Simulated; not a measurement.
Tm+, 68 electrons, occupied as [Xe] 4f13 6s0.5 5d0.5 (fractional occupations, a model configuration). Method: scalar-relativistic Kohn-Sham, exchange-only LDA, spin-polarised, spherical densities, finite nucleus; open shells are filled with parallel spins first (spin-orbit coupling, left out, can overturn this in heavy ions); Fermi nuclear charge, rms radius 5.2256 fm; computed with a radial shooting solver on a logarithmic mesh with Libxc functionals.

Radial electron density D(r) = 4 pi r^2 rho(r):

```
   r/bohr * D(r) (the largest magnitude, 125, reaches the edge; | marks zero)
 0.003956 |                 *
 0.004605 |                    *
 0.005361 |                        *
 0.006291 |                            *
 0.007324 |                               *
 0.008527 |                                   *
 0.009926 |                                      *
  0.01165 |                                       *
  0.01356 |                                        *
  0.01579 |                                        *
  0.01838 |                                      *
  0.02157 |                                     *
  0.02511 |                                   *
  0.02923 |                                    *
  0.03403 |                                      *
  0.03993 |                                           *
  0.04649 |                                                *
  0.05412 |                                                     *
    0.063 |                                                      *
  0.07393 |                                                   *
  0.08607 |                                              *
   0.1002 |                                          *
   0.1167 |                                         *
   0.1369 |                                            *
   0.1594 |                                                *
   0.1855 |                                                *
    0.216 |                                         *
   0.2535 |                               *
   0.2951 |                        *
   0.3435 |                      *
   0.3999 |                         *
   0.4693 |                           *
   0.5463 |                        *
    0.636 |                   *
   0.7404 |             *
   0.8689 |         *
    1.011 |      *
    1.178 |     *
    1.371 |    *
    1.609 |  *
    1.873 | *
     2.18 |*
    2.538 |*
    2.979 *
    3.467 *
    4.037 *
    4.699 *
    5.515 *
     6.42 *
    7.474 *
    8.701 *
    10.21 *
```

D(r) has 4 maxima, at r = 0.0137, 0.0615, 0.171, 0.466 bohr, and minima at 0.0263, 0.112, 0.330 bohr, inside which lie 1.93, 11.11, 29.65 electrons.

Time and hardware: the run behind this needed 0.35 s on one thread (processor not recorded).
